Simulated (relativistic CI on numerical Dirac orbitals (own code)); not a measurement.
Energy levels of Lr XCIV

Computed by Dirac-Coulomb-Breit CI, KLI orbitals optimised for each configuration, model QED, unscaled Slater integrals (own radial code, finite nucleus).

Configurations in the expansion (outside the closed core 1s2): 2s²2p⁶, 2s²2p⁵3s, 2s²2p⁵3p, 2s²2p⁵3d, 2s2p⁶3s, 2s2p⁶3p, 2s²2p⁵4s, 2s2p⁶3d, 2s²2p⁵4p, 2s²2p⁵4d, 2s²2p⁵4f, 2s²2p⁴3s², 2s²2p⁴3s3p, 2s²2p⁴3s3d, 2s²2p⁴3p², 2s²2p⁴3p3d. Levels of other configurations are missing.

```tsv
No.	Configuration	Term	J	E (eV)	%	Next component (%)	Landé g	Lifetime (s)
1	2s²2p⁶	¹S	0	0.0	100			
2	2s²2p⁵3s	³P°	2	15845.0	100		1.436	1.04e-11
3	2s²2p⁵3s	¹P°	1	15859.5	67	33 ³P°	1.089	1.13e-15
4	2s²2p⁵3p	³D	2	16104.2	50	33 ¹D	1.102	1.50e-13
5	2s²2p⁵3p	³P	1	16105.4	50	30 ³S	1.428	7.87e-13
6	2s²2p⁵3p	³D	3	18064.3	100		1.283	1.91e-14
7	2s²2p⁵3p	¹P	1	18066.3	56	37 ³S	1.279	1.92e-14
8	2s²2p⁵3p	³P	2	18086.7	67	33 ¹D	1.283	1.64e-14
9	2s²2p⁵3p	¹S	0	18180.9	65	35 ³P		1.63e-14
10	2s²2p⁵3d	³P°	0	18308.9	100			2.68e-14
11	2s²2p⁵3d	³F°	3	18316.3	53	40 ¹F°	1.016	2.65e-14
12	2s²2p⁵3d	³P°	1	18322.0	58	37 ³D°	1.053	1.19e-15
13	2s²2p⁵3d	³D°	2	18333.4	54	19 ¹D°	1.019	2.59e-14
14	2s²2p⁵3d	³F°	4	18706.0	100		1.206	8.14e-13
15	2s²2p⁵3d	¹D°	2	18719.4	47	42 ³P°	1.177	3.03e-13
16	2s²2p⁵3d	³D°	3	18733.9	71	27 ¹F°	1.198	7.74e-13
17	2s²2p⁵3d	¹P°	1	18773.5	62	25 ³P°	1.068	8.93e-17
18	2s²2p⁵3s	³P°	0	22801.2	100			3.06e-13
19	2s²2p⁵3s	³P°	1	22803.4	67	33 ¹P°	1.256	4.67e-15
20	2s²2p⁵3p	³D	1	23043.6	74	22 ¹P	0.589	3.20e-13
21	2s²2p⁵3p	³P	0	23139.1	65	35 ¹S		1.18e-13
22	2s²2p⁵4s	³P°	2	23498.2	100		1.441	2.43e-15
23	2s²2p⁵4s	¹P°	1	23502.8	67	33 ³P°	1.084	1.25e-15
24	2s²2p⁵4p	³P	1	23600.5	46	28 ³S	1.462	1.48e-15
25	2s²2p⁵4p	³D	2	23602.5	50	33 ¹D	1.107	2.04e-15
26	2s2p⁶3s	³S	1	23638.3	93	4 2s²2p⁵4p ³P	1.884	1.93e-15
27	2s2p⁶3s	¹S	0	23704.2	99			1.50e-15
28	2s2p⁶3p	³P°	1	23895.8	67	33 ¹P°	1.257	3.45e-16
29	2s2p⁶3p	³P°	0	23899.9	100			1.41e-15
30	2s²2p⁵4p	³D	3	24405.1	100		1.290	6.33e-15
```

Energies count from the lowest computed level; ° marks odd parity; lifetimes are radiative, by E1, M1, E2, M2 decay to levels of this space only.

The mean weight of the leading LS term, summed over parents, in these 30 levels is 74 %, and that of the leading jj configuration (from the same eigenvectors) 99 %, so jj coupling describes them better and the LS labels are nominal.

At this charge energies of transitions that change n are usually good to better than 1 %, and those within a shell (Δn = 0) to a few per cent.

LS names give the leading component of a level, which can be under half, so a name can repeat, a term be missing and a line seem to break the LS rules.

Time and hardware: the calculation behind this took 1.3 s of wall time on one thread (processor not recorded).
